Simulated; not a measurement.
Compare A (`CBC1[SiH2][SiH2]1`) with its isomer B (`C=CB[SiH2][SiH3]`).

Isolated molecules relaxed with PBE0-D4/def2-TZVP; ΔE leaves out vibrations. CCSD(T)/CBS adds triple-zeta CCSD(T) − MP2 to the extrapolated MP2 energy (def2 sets, frozen cores). Functionals use def2-TZVPP. B3LYP here is the variant with VWN-RPA as its local correlation; programs differ in this. One conformer a species, not always the lowest.

**Question.** Which isomer does CCSD(T)/CBS put lower? Give the gap. (An estimate is asked.)

**Answer.** The program gave: A, by 15.4 kcal/mol.

**Question.** Give E(B) − E(A) in kcal/mol with CCSD/def2-TZVPP, CCSD(T)/def2-TZVPP, B3LYP, r2SCAN-D4, B2PLYP, HF/def2-TZVPP, ωB97M-V. (Best estimate.)

**Answer.** The calculation gave: CCSD/def2-TZVPP 13.6, CCSD(T)/def2-TZVPP 14.3, B3LYP 10.7, r2SCAN-D4 17.9, B2PLYP 13.3, HF/def2-TZVPP 5.4, ωB97M-V 18.0. None reverses the order clearly.

Largest T1 diagnostic: 0.013.

From PBE to PBE0 (25 % exact exchange), in def2-TZVPP and without D4, E(B) − E(A) moves by +1.6 kcal/mol. In def2-TZVPP, CCSD(T) changes the Hartree–Fock value by +8.9 kcal/mol (the triples alone add +0.7 kcal/mol) and MP2 changes it by +13.7 kcal/mol.

Wall times of runs on species here (14 atoms): PBE0-D4/def2-TZVPP single point (2 runs), 3.9 to 4.4 s each; B97M-V/def2-TZVPP single point, 12 s; PBE0-D4/def2-TZVP relaxation (2 runs), 41 to 64 s each; CCSD(T)/def2-TZVPP single point (2 runs), 12 to 16 min each. They ran on 4 threads of Arm Neoverse V1 or Arm Neoverse V2. The hosts were shared with other jobs. The program was a development build.
